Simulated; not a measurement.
Total energies of GaMe2F (C₂H₆FGa) from the program at r2SCAN-D4/def2-TZVP, gas phase (1 Eh = 27.2114 eV = 2625.5 kJ/mol). The reference geometry is relaxed at B3LYP-D4/def2-SVP.

```
                 state   geometry  energy (Eh)
      charge 0 singlet  reference  -2104.55103
      charge 1 doublet  reference  -2104.18794
free Ga atom (doublet)          –  -1924.78964
 free C atom (triplet)          –    -37.83292
 free H atom (doublet)          –     -0.49993
 free F atom (doublet)          –    -99.72763
```

(1) Work out the vertical ionisation energy to the doublet.

(2) What is the binding energy per atom against free atoms?

(1) E(charge 1 doublet) − E(charge 0 singlet) = -2104.18794 − (-2104.55103) = 0.36309 Eh = 9.88 eV. For comparison, −ε of the highest occupied level is 6.97 eV at this level, 2.91 eV less.

(2) Atoms: 1 × (-1924.78964) + 2 × (-37.83292) + 6 × (-0.49993) + 1 × (-99.72763) = -2103.18269 Eh. Binding: -2103.18269 − (-2104.55103) = 1.36834 Eh = 37.23 eV, or 3.72 eV for each of 10 atoms (no zero-point energy, no counterpoise term).

Of two timed runs behind this (r2SCAN-D4/def2-TZVP single point; inputs of 10 atoms), the shorter needed 2.8 s of wall time and the longer 6.5 s, on 4 threads of Arm Neoverse V1. Launch command: `dft run in.yaml --threads 4 --pin off --events-out ev --progress --plain --max-ram 3916MiB`. The hosts were shared, and the program was a development build.
